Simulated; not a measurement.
The numbers below are computed, except where a source is named.
All-electron atom: Cn in [Rn] 5f14 6d10 7s2 (a chosen configuration; the ground configuration is not known). Code: a radial shooting solver on a logarithmic mesh with Libxc functionals. Model: Dirac Kohn-Sham, OLYP, spin-unpolarised, spherical densities, finite nucleus; Fermi nuclear charge, rms radius 6.07 fm (estimated from 0.836 A^(1/3) + 0.57 fm).

Normalised radial functions P(r) = r R(r) (large component), r in bohr:

```
   r/bohr * 5f5/2 (the largest magnitude, 1.32, reaches the edge; | marks zero)
 0.002269                             *
  0.00315                             *
 0.004339                             *
 0.006023                             *
 0.008294                             *
  0.01151                             *
  0.01598                             *
  0.02201                             *
  0.03056                             |*
  0.04208                             |*
  0.05841                             |  *
  0.08109                             |      *
   0.1117                             |           *
    0.155                             |               *
   0.2135                             |            *
   0.2963                             *
   0.4114            *                |
   0.5665  *                          |
   0.7865      *                      |
    1.083                *            |
    1.503                        *    |
    2.087                            *|
    2.874                             *
     3.99                             *
    5.495                             *
    7.628                             *
    10.59                             *
```

5f5/2: eigenvalue -75.605 eV, 1 radial node at r = 0.298 bohr, <r> = 0.702 bohr, 90 % of the charge inside 1.06 bohr.

Run time: the run behind this took 0.31 s (wall time) on one thread (processor not recorded).
